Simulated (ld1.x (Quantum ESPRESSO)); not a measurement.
Configuration tests for Rn (Z = 86) (ultrasoft)

```
Element                 : Rn
Generator               : ld1.x (Quantum ESPRESSO) 7.5
Type                    : ultrasoft
Functional              : LDA (PZ)
Relativity              : fully relativistic
Frozen core             : [Xe] 4f14
Valence charge          : 18
Reference configuration : 5d10 6s2 6p5 (charge +1)
Partial waves           : 6s (bound): rcut 1.30, rcutus 1.60 bohr; 6s channel at 0.75 Ry: rcut 1.30, rcutus 1.60 bohr; 6p (bound): rcut 1.55, rcutus 2.10 bohr; 6p channel at 1 Ry: rcut 1.55, rcutus 2.10 bohr; 5d (bound): rcut 1.10, rcutus 1.40 bohr; 5d channel at -2.6 Ry: rcut 1.10, rcutus 1.40 bohr
Local potential         : all-electron potential smoothed inside 1.70 bohr (lloc = -2)
Core correction         : a·sin(br)/r model core inside 0.70 bohr
Augmentation charge     : built from norm-conserving waves at rcut, not smoothed further
```

Open shells are filled in proportion to 2j + 1 (rel_dist='average').

Energies are relative to the spin-unpolarised reference configuration 5d10 6s2 6p5; without spin polarisation the order of configurations can differ from experiment. Not all tests gave a result: test run stopped at test 6 of 7 (negative rho). The frozen-core shift is the all-electron ΔE with the core orbitals held at their reference shape minus the fully relaxed ΔE.

```csv
valence configuration,charge,ΔE all-electron (eV),error AE − PS (meV),frozen-core shift (meV)
5d10 6s2 6p6,0,-12.214,+0.1,+0.2
5d10 6s2 6p4,+2,20.895,+0.1,+0.7
5d10 6s2 6p3,+3,51.196,+1.6,+3.6
5d10 6s2 6p5.5,+0.5,-7.140,-0.1,+0.1
5d10 6s1 6p6,+1,14.636,-8.4,+1.0
```

Cost: the run behind this needed 5.9 s of wall time on one thread (processor not recorded).
